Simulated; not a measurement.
Consider the redistribution: `CB(O)[SeH]` + `CC[SiH2]PO` → `CCB(C)O` + `OP[SiH2][SeH]`.

Computed with an electronic-structure code on PBE0-D4/def2-TZVP structures; ΔE is electronic, products minus reactants. CCSD(T)/CBS adds triple-zeta CCSD(T) − MP2 to the extrapolated MP2 energy (def2 sets, frozen cores). DFT in def2-TZVPP. B3LYP here is the variant with VWN-RPA as its local correlation; programs differ in this. For Se outer-core shells are correlated without core-valence functions, which leaves a few kJ/mol of doubt a bond. Scalar relativity is left out up to krypton. One conformer a species, not always the lowest.

`CB(O)[SeH]`:

```xyz
9

C     0.292    1.168   -0.053
B    -0.115   -0.347   -0.023
O     0.332   -1.215    0.921
Se   -1.319   -1.042   -1.396
H    -0.009    1.660    0.878
H    -0.146    1.728   -0.880
H     1.381    1.268   -0.125
H     0.919   -0.804    1.561
H    -1.335   -2.417   -0.883
```

`CC[SiH2]PO`:

Z-matrix (Å, degrees):
```
C
C 1 1.524
H 1 1.093 2 111.6
H 1 1.093 2 111.3 3 120.1
H 1 1.092 2 111.1 3 -120.1
Si 2 1.878 1 114.3 3 57.3
H 2 1.095 1 110.4 3 178.4
H 2 1.096 1 110.8 3 -64.2
P 6 2.262 2 112.8 1 57.8
H 6 1.492 2 111.7 1 -60.4
H 6 1.489 2 110.2 1 179.0
O 9 1.672 6 98.0 2 38.0
H 9 1.428 6 92.9 2 -61.9
H 12 0.960 9 109.1 6 147.4
```

`CCB(C)O`:

```xyz
14

C     0.584    0.074    1.861
C     0.184   -0.623    0.567
B    -0.160    0.307   -0.663
C    -0.691   -0.273   -2.021
O    -0.023    1.660   -0.580
H     1.480    0.690    1.728
H     0.810   -0.635    2.660
H    -0.213    0.726    2.232
H     0.982   -1.306    0.245
H    -0.674   -1.285    0.742
H    -0.588    0.430   -2.850
H    -1.760   -0.499   -1.918
H    -0.209   -1.217   -2.290
H     0.278    1.951    0.286
```

`OP[SiH2][SeH]`:

Cartesian coordinates in Å:
```
O 0.578 1.950 0.480
P -0.604 0.868 0.920
Si -0.333 -0.659 -0.723
Se 1.559 -1.874 -0.347
H 1.106 2.173 1.250
H -1.715 1.484 0.269
H -1.549 -1.518 -0.736
H -0.116 -0.055 -2.062
H 1.074 -2.369 0.949
```

Problem. Is it downhill or uphill in electronic energy at CCSD(T)/CBS, and by how much? (Best estimate.)

Solution. The program gave: Downhill: ΔE = -1.2 kcal/mol.

Problem. What do these levels give: r2SCAN-D4, PBE0, B3LYP, CCSD/def2-TZVPP, HF/def2-QZVPP, SCS-MP2/def2-QZVPP? (Estimate.)

Solution. Computed: r2SCAN-D4 -1.3, PBE0 -2.0, B3LYP -1.9, CCSD/def2-TZVPP -0.7, HF/def2-QZVPP -2.8, SCS-MP2/def2-QZVPP -0.8 kcal/mol.

Largest T1 diagnostic among the species: 0.012.

In def2-TZVPP, CCSD(T) changes the Hartree–Fock value by +2.3 kcal/mol (the triples alone add +0.4 kcal/mol) and MP2 changes it by +2.7 kcal/mol.

Wall-clock times of runs on species here (9 to 14 atoms): PBE0-D4/def2-TZVPP single point (4 runs), 2.3 to 3.4 s each; r2SCAN-D4/def2-TZVPP single point (4 runs), 4.1 to 5.5 s each; MP2/def2-QZVPP single point (4 runs), 16 to 31 s each; PBE0-D4/def2-TZVP relaxation (4 runs), 35 s to 1.7 min each; PBE0-D4/def2-TZVP vibrational analysis (3 runs), 97 s to 3.1 min each; CCSD(T)/def2-TZVPP single point (4 runs), 94 s to 11 min each. They ran on 4 threads of Arm Neoverse V1 or Arm Neoverse V2. The hosts were shared with other jobs. The program was a development build.
